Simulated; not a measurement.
Reactions of `[CH3][GeH2][AlH][Cl]`.

Gas-phase electronic energies from the program, PBE0-D4/def2-TZVP geometries. CBS: MP2 limit from def2 TZ/QZ plus the TZ coupled-cluster correction, frozen cores. This one scheme is used for every species. DFT in def2-TZVPP. def2 core potentials past Kr. For Ge, I, Te outer-core shells are correlated without core-valence functions, which leaves a few kJ/mol of doubt a bond. Scalar relativity is left out up to krypton. One conformer a species, not always the lowest. Close contacts that the SMILES don't draw, and that count in the energies: O···B 1.68 Å in `BCO`; Al···F 2.02 Å in `FC[SiH2][AlH][Cl]`.

| reaction | PBE0-D4 (kJ/mol) | CCSD/CBS(def2) (kJ/mol) | PBE-D4 (kJ/mol) | r2SCAN-D4 (kJ/mol) |
| --- | --- | --- | --- | --- |
| `[CH3][GeH2][AlH][Cl]` + `O[CH2][ZnH]` → `CO[CH2][ZnH]` + `[Cl][AlH][GeH3]` | 54 | 55 | 55 | 53 |
| `[CH3][GeH2][AlH][Cl]` + `BCO` → `BC[O][AlH][Cl]` + `[CH3][GeH3]` | -99 | -119 | -91 | -111 |
| `[CH3][GeH2][AlH][Cl]` + H₂Te → `[CH3][GeH2][TeH]` + `[AlH2][Cl]` | -38 | -45 | -34 | -40 |
| `[CH3][GeH2][AlH][Cl]` + NH₃ → `[NH2][AlH][Cl]` + `[CH3][GeH3]` | -62 | -74 | -59 | -74 |
| `[CH3][GeH2][AlH][Cl]` + HI → `[CH3][GeH2][I]` + `[AlH2][Cl]` | -59 | -67 | -53 | -62 |
| `[CH3][GeH2][AlH][Cl]` + `N=CO` → `[CH3][GeH2]/[N]=C\O` + `[AlH2][Cl]` | 38 | 29 | 39 | 32 |
| `[CH3][GeH2][AlH][Cl]` + `C=N` → `C=[N][GeH2][CH3]` + `[AlH2][Cl]` | 33 | 24 | 35 | 26 |
| `[CH3][GeH2][AlH][Cl]` + `FC[SiH3]` → `FC[SiH2][AlH][Cl]` + `[CH3][GeH3]` | -3 | -1 | -4 | -8 |
| `[CH3][GeH2][AlH][Cl]` + `OC=S` → `[CH3][GeH2][O]C=S` + `[AlH2][Cl]` | 0 | -12 | 3 | -9 |
| `[CH3][GeH2][AlH][Cl]` + CH₃OH → `C[O][AlH][Cl]` + `[CH3][GeH3]` | -103 | -116 | -100 | -117 |

Task: Give the CCSD(T)/CBS values in the same order. (Estimate.)

Result: the program gave: 56, -113, -44, -72, -65, 28, 24, -4, -12, -114 kJ/mol.

Largest T1 diagnostic: 0.018, for `OC=S`.

Wall-clock times of runs on species here (2 to 12 atoms): PBE-D4/def2-TZVPP single point (24 runs), 0.3 to 3.1 s each; PBE0-D4/def2-TZVPP single point (24 runs), 0.25 to 4.2 s each; r2SCAN-D4/def2-TZVPP single point (24 runs), 0.6 to 8 s each; PBE0-D4/def2-TZVP relaxation (24 runs), 1.4 to 89 s each; CCSD(T)/def2-TZVPP single point (22 runs), 0.75 s to 6.6 min each; PBE0-D4/def2-TZVP vibrational analysis (18 runs), 1.5 s to 1.9 min each. They ran on 2 to 4 threads of various AMD EPYC, Arm Neoverse and Intel Xeon processors (where recorded). Some hosts were shared with other jobs. The program was a development build.
